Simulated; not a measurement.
Basis sets compared for AlMe2(NMe2) (C₄H₁₂AlN). Total charge 0; singlet. Geometry PBE-D4/def2-SVP. The program on 2 threads of AMD EPYC 7R13 on a shared host; times are rough, and most runs start from earlier orbitals.

```xyz
18

Al   -0.827   -0.091   -0.261
C    -1.529   -1.926   -0.428
H    -1.417   -2.502    0.515
H    -0.997   -2.502   -1.216
H    -2.607   -1.931   -0.692
C    -1.853    1.551   -0.633
H    -2.843    1.324   -1.080
H    -1.320    2.229   -1.333
H    -2.040    2.137    0.293
N     0.890    0.099    0.278
C     1.770   -1.016    0.569
C     1.537    1.383    0.467
H     2.678   -1.018   -0.084
H     1.249   -1.984    0.417
H     2.140   -0.997    1.624
H     0.842    2.217    0.237
H     1.893    1.524    1.518
H     2.435    1.504   -0.189
```

Binding counts from free atoms (Al doublet, C triplet, H doublet, N quartet) in the same basis, without a counterpoise term.

```csv
level,functions,energy (Eh),HOMO (eV),LUMO (eV),binding per atom (eV),wall time
PBE-D4/def2-SVP,148,-456.2022,-4.78,-0.58,3.94,2.2 s
PBE0-D4/def2-SVP,148,-456.2657,-6.02,0.19,3.89,3.1 s
```

Problem. Estimate the rows for PBE-D4/def2-TZVP, PBE0-D4/def2-TZVP.

Solution. 
```tsv
level	functions	energy (Eh)	HOMO (eV)	LUMO (eV)	binding per atom (eV)	wall time
PBE-D4/def2-TZVP	264	-456.5269	-4.88	-0.72	3.91	4.1 s
PBE0-D4/def2-TZVP	264	-456.5822	-6.10	0.05	3.86	6 s
```
